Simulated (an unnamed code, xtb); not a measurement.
Bond length: GFN2-xTB against PBE0 for 8 species with C–F bonds (Å; each level at its own relaxed geometries; xtb for GFN2-xTB; the unnamed code for the rest; where no basis is named, def2-TZVP; DFT functionals carry a dispersion term only where D3 is named).

```tsv
species	quantity	GFN2-xTB
C2H3FSi (SMILES FC#C[SiH3]), singlet	mean C–F bond	1.290
C2H8F2Si2 (SMILES C[SiH2][Si@@H](F)CF), singlet	mean C–F bond	1.384
C2H2F2Si (SMILES FC1=C[Si@@H]1F), singlet	mean C–F bond	1.340
C2H6F2Si (SMILES C[SiH2]C(F)F), singlet	mean C–F bond	1.365
C2H7FSi (SMILES FCC[SiH3]), singlet	mean C–F bond	1.379
C2H9FSi2 (SMILES C[SiH2][C@@H](F)[SiH3]), singlet	mean C–F bond	1.406
CH6F2Si2 (SMILES F[SiH2][C@H](F)[SiH3]), singlet	mean C–F bond	1.404
CH7FSi2 (SMILES FC[SiH2][SiH3]), singlet	mean C–F bond	1.384
```

Question: In which direction, and by how much, should these GFN2-xTB values differ from PBE0?

Answer: Over these rows GFN2-xTB lies above PBE0 in 2 and below it in 6. Mean signed difference +0.001 Å (median -0.005), mean absolute 0.011 Å. Range: -0.012 (C2H8F2Si2 (SMILES C[SiH2][Si@@H](F)CF), singlet) to +0.023 (C2H3FSi (SMILES FC#C[SiH3]), singlet); nearest: CH6F2Si2 (SMILES F[SiH2][C@H](F)[SiH3]), singlet.

```csv
species,quantity,GFN2-xTB,PBE,PBE0,GFN2-xTB − PBE0
"C2H8F2Si2 (SMILES C[SiH2][Si@@H](F)CF), singlet",mean C–F bond,1.384,1.418,1.396,-0.012
"C2H7FSi (SMILES FCC[SiH3]), singlet",mean C–F bond,1.379,1.410,1.388,-0.008
"CH7FSi2 (SMILES FC[SiH2][SiH3]), singlet",mean C–F bond,1.384,1.411,1.391,-0.007
"C2H9FSi2 (SMILES C[SiH2][C@@H](F)[SiH3]), singlet",mean C–F bond,1.406,1.434,1.412,-0.006
"C2H6F2Si (SMILES C[SiH2]C(F)F), singlet",mean C–F bond,1.365,1.390,1.369,-0.005
"CH6F2Si2 (SMILES F[SiH2][C@H](F)[SiH3]), singlet",mean C–F bond,1.404,1.427,1.406,-0.001
"C2H2F2Si (SMILES FC1=C[Si@@H]1F), singlet",mean C–F bond,1.340,1.337,1.318,+0.022
"C2H3FSi (SMILES FC#C[SiH3]), singlet",mean C–F bond,1.290,1.281,1.267,+0.023
```

PBE0 is itself an approximate functional, so these are differences between two approximations. How the rows were picked: each rests on the lowest structure that PBE0 found for a species, here main-group singlets alone whose bonds of this kind lie within 0.06 Å of each other, and only if it has the bonds drawn (isomer and cluster sets apart). 13 such values of this class stand on points that pass the checks (modes over 15 cm⁻¹, clear bonding, no singlet with degenerate open orbitals and, where defined, T1 under 0.022 for singlets or 0.03 for open shells and <S²> within 0.1 of the pure value); species with a large T1 in CCSD(T) are not taken. For 9 of them GFN2-xTB reaches like points (same bonds, angles within 12°, torsions within 30°, angle sums at three-coordinate atoms within 8°) that pass too; the other 4 are left out, so the spread may be understated. These 8, one a species, are a random draw from those not tabulated elsewhere. Differences are taken before rounding.
